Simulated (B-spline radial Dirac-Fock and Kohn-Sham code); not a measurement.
## Magnetic form factor of the 6d shell of U

System: the U atom, 1s2 2s2 2p6 3s2 3p6 3d10 4s2 4p6 4d10 4f14 5s2 5p6 5d10 5f5 6s2 6p6 6d1 (not the ground configuration).

Input of the calculation (task.json; shells as n, l, electrons):

```json
{"items": [{
  "Z": 92,
  "q": 0,
  "cfg": [[1, 0, 2], [2, 0, 2], [2, 1, 6], [3, 0, 2], [3, 1, 6], [3, 2, 10], [4, 0, 2], [4, 1, 6], [4, 2, 10], [4, 3, 14], [5, 0, 2], [5, 1, 6], [5, 2, 10], [5, 3, 5], [6, 0, 2], [6, 1, 6], [6, 2, 1]],
  "A": 238,
  "rrms": 5.8571,
  "do": ["scatter"],
  "s": [0.0, 0.07, 0.09, 0.11, 0.14, 0.17, 0.21, 0.26, 0.32, 0.39, 0.48, 0.59, 0.73, 0.9, 1.1, 1.36, 1.68, 2.06, 2.54, 3.13, 3.86, 4.75, 5.85],
  "pz": [0, 0.1, 0.15, 0.21, 0.31, 0.45, 0.65, 0.95, 1.4, 2.0, 2.9, 4.3, 6.2, 9.0, 13.0, 19.0, 28.0, 41.0, 59.0, 86.0, 130.0],
  "hv_scatter": [1000, 2000, 5000, 10000, 17479.3, 20000, 30000, 50000]
}]}
```

Command: `python xray_run.py task.json out`

These are calculated numbers from an atomic code on a B-spline grid; the model is relativistic Hartree-Fock (Dirac-Fock) wave functions, averaged over the configuration. ⟨j_K⟩ is the integral of the 6d radial density with the spherical Bessel function j_K(4πsr), s = sin θ/λ.

```tsv
s (Å⁻¹)	⟨j0⟩	⟨j2⟩	⟨j4⟩
0	1.0000	0.0000	0.0000
0.07	0.3639	0.1863	0.0408
0.09	0.2127	0.1928	0.0647
0.11	0.1159	0.1773	0.0813
0.14	0.0372	0.1403	0.0905
0.17	0.0020	0.1042	0.0871
0.21	-0.0140	0.0663	0.0748
0.26	-0.0138	0.0343	0.0572
0.32	-0.0058	0.0123	0.0388
0.39	0.0021	0.0009	0.0224
0.48	0.0061	-0.0022	0.0091
0.59	0.0048	-0.0001	0.0014
0.73	0.0012	0.0026	-0.0006
0.9	-0.0007	0.0027	0.0006
1.1	-0.0003	0.0011	0.0017
1.36	0.0007	-0.0001	0.0013
```

Radial moments of the shell: ⟨r²⟩ = 32.78, ⟨r⁴⟩ = 2354, ⟨r⁶⟩ = 294200 in powers of bohr.
